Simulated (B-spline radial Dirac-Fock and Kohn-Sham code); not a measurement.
## Photoemission from Rf at 1800 eV, detector at θ = 54.7°, φ = 180°

System: the free rutherfordium atom, 1s2 2s2 2p6 3s2 3p6 3d10 4s2 4p6 4d10 4f14 5s2 5p6 5d10 5f14 6s2 6p6 6d2 7s2 (predicted ground configuration). Method: Dirac-Hartree-Slater photoionisation with a Latter tail; cross sections with all multipoles, angular parameters from the dipole term and its interference with E2. Computed with a radial B-spline solver. Thresholds are orbital energies of the model. For linearly polarised light dσ/dΩ = σ/(4π) [1 + β P₂(cos θ) + (δ + γ cos²θ) sin θ cos φ], with θ from the polarisation vector and φ the angle between the beam and the projection of the electron momentum on the plane normal to the polarisation. The dipole factor is 1 + βP₂ and the non-dipole term is the rest of the bracket. Open shells are filled statistically over j.

```csv
subshell,threshold (eV),σ (kb),β,γ,δ,dipole factor,non-dipole term,dσ/dΩ (kb/sr)
4p3/2,1554.2,99.2,0.11,0.01,0.195,1.000,-0.162,6.62
4d3/2,1232.7,145,0.21,0.15,0.154,1.000,-0.167,9.59
4d5/2,1149.2,226,0.70,0.26,0.090,1.001,-0.144,15.4
4f5/2,724.3,348,0.82,-0.05,0.035,1.001,-0.013,27.4
4f7/2,700.3,441,0.86,-0.05,0.038,1.001,-0.017,34.5
5s,534.8,8.88,1.13,0.81,0.007,1.001,-0.227,0.547
5p1/2,447.8,6.90,0.99,0.91,-0.009,1.001,-0.240,0.418
5p3/2,318.3,32.7,1.08,0.38,0.007,1.001,-0.110,2.32
5d3/2,190.0,36.9,0.90,0.13,0.001,1.001,-0.036,2.83
5d5/2,170.9,54.5,1.26,0.07,0.001,1.001,-0.021,4.25
5f5/2,25.85,38.4,1.08,0.04,0.041,1.001,-0.044,2.92
5f7/2,22.61,47.6,1.09,0.04,0.043,1.001,-0.047,3.61
6s,82.15,2.10,1.22,0.77,0.003,1.001,-0.213,0.132
6p1/2,54.49,1.46,1.18,0.86,-0.026,1.001,-0.213,0.0918
6p3/2,32.79,5.27,1.17,0.35,-0.003,1.001,-0.093,0.381
6d3/2,4.78,0.458,0.98,0.10,-0.003,1.001,-0.025,0.0355
6d5/2,3.72,0.556,1.32,0.05,-0.001,1.001,-0.012,0.0437
7s,7.35,0.199,1.24,0.76,0.003,1.001,-0.210,0.0125
```
